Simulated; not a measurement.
Values are calculated unless marked as measured or tabulated.
Effect of the nuclear size on neutral bohrium, [Rn] 5f14 6d5 7s2. Code: a radial shooting solver on a logarithmic mesh with Libxc functionals. Model: Dirac Kohn-Sham, exchange-only LDA, spin-unpolarised, spherical densities, finite nucleus; open shells are shared between the two j in proportion to 2j + 1; Fermi nuclear charge, rms radius 5.97 fm. The rms radius is varied about that value; shifts are against it.

| rms radius (fm) | total energy shift (eV) | density at nucleus (e/bohr^3) | 1s1/2 shift (meV) | 2s1/2 shift (meV) | 6s1/2 shift (meV) | 6p1/2 shift (meV) | 7s1/2 shift (meV) | 6d5/2 shift (meV) | 7p1/2 (empty) shift (meV) |
|---|---|---|---|---|---|---|---|---|---|
| 5.2207 | -381 | 2.495e+07 | -139000 | -27900 | -118 | -9.54 | -10.3 | 4.62 | 0.890 |
| 5.376 | -303 | 2.436e+07 | -111000 | -22200 | -94.0 | -7.60 | -8.18 | 3.68 | 0.708 |
| 5.9733 | 0 | 2.234e+07 | 0.000 | 0.000 | 0.000 | 0.000 | 0.000 | 0.000 | 0.000 |
| 6.4512 | 246 | 2.097e+07 | 90000 | 18000 | 76.4 | 6.23 | 6.64 | -2.99 | -0.574 |
| 7.1919 | 635 | 1.917e+07 | 232000 | 46400 | 197 | 16.1 | 17.1 | -7.71 | -1.48 |

Slopes of the eigenvalues against <r^2> in GHz/fm^2, as finite differences over the two radii next to the reference (eigenvalue slopes, not the field-shift constants of lines): 1s1/2 3820000, 2s1/2 764000, 6s1/2 3240, 6p1/2 263, 7s1/2 282, 6d5/2 -127, 7p1/2 (empty) -24.4.

Timing: 5 timed runs behind this took 0.25 s of wall time each, on one thread (processor not recorded).
